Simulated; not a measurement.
Initial-state core-level shifts of the plutonium ion Pu+ when its valence configuration changes from [Rn] 5f6 7s1. Method: Dirac Kohn-Sham, PBE, spin-unpolarised, spherical densities, finite nucleus; open shells are shared between the two j in proportion to 2j + 1; Fermi nuclear charge, rms radius 5.8948 fm; computed with a radial shooting solver on a logarithmic mesh with Libxc functionals. Shifts are changes of the shell-averaged eigenvalues in eV (positive: less bound); the change of the density at the nucleus, which sets a Mossbauer isomer shift, is in e/bohr^3, on a base of 7.245e+06.

valence	1s	2p	5s	6p	density at nucleus
5f5 6d1 7s1	-4.173	-4.375	-4.603	-2.360	+116.1
5f5.5 6d0.5 7s1	-2.016	-2.111	-2.225	-1.169	+55.3
5f7	+4.066	+4.258	+4.456	+2.929	-263.5
5f5.5 7s1.5	-2.594	-2.720	-2.823	-1.762	+167.8
5f6 6d0.5 7s0.5	+0.482	+0.508	+0.500	+0.523	-100.7
5f5 7s1 7p1	-6.863	-7.115	-7.310	-4.984	+152.9
5f4.5 6d0.5 7s1 7p1	-9.217	-9.591	-9.896	-6.217	+222.1
5f4.5 6d0.5 7s2	-7.819	-8.211	-8.520	-4.878	+439.0
5f5 7s2	-5.459	-5.729	-5.930	-3.630	+360.4

Time and hardware: 10 timed runs behind this took 0.19 to 0.39 s of wall time each (median 0.23 s), on one thread (processor not recorded).
